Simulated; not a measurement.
Coupled-cluster diagnostics for the cluster Te4Pt.

Geometry of the singlet (B3LYP-D4/def2-SVP):

```xyz
5

Pt    0.4722    0.4452   -0.2994
Te   -2.1466    0.6397   -0.0046
Te    1.6658    1.5080   -2.1731
Te   -0.7444   -0.4995    2.0742
Te    0.7531   -2.0935    0.4029
```

In the def2 sets Pt, Te take a core potential; there is no spin–orbit coupling. Correlated methods freeze 16 core orbitals; core or outer-core shells of Pt, Te are correlated, in sets that lack core-valence functions. Another isomer (singlet) lies 0.27 eV lower at PBE0-D4/def2-TZVP; other spin states weren't run for this one.

Task: Estimate the CCSD(T) correlation energy, the shares of MP2 and (T), T1 and the reference's ⟨S²⟩ for: charge 0, singlet, own geometry in def2-SVP; and the rough time on 4 threads of Arm Neoverse V1 on a shared host.

Result: 
```json
{"state": "charge 0, singlet, own geometry", "basis": "def2-SVP", "correlation (eV)": "-25.354", "MP2 share (%)": "100.8", "(T) share (%)": "5.8", "T1": "0.028", "⟨S²⟩ (pure)": "0.00 (0.00)", "wall time": "1.9 min", "remarks": "restricted SCF unstable"}
```
Customary marks for T1 are 0.02 (closed shells), 0.045 (open shells) and about 0.05 (3d metals). T1 exceeds 0.02 in 1 of 1 rows and 0.045 in 0; the higher it lies, the less the single-reference result can be trusted.
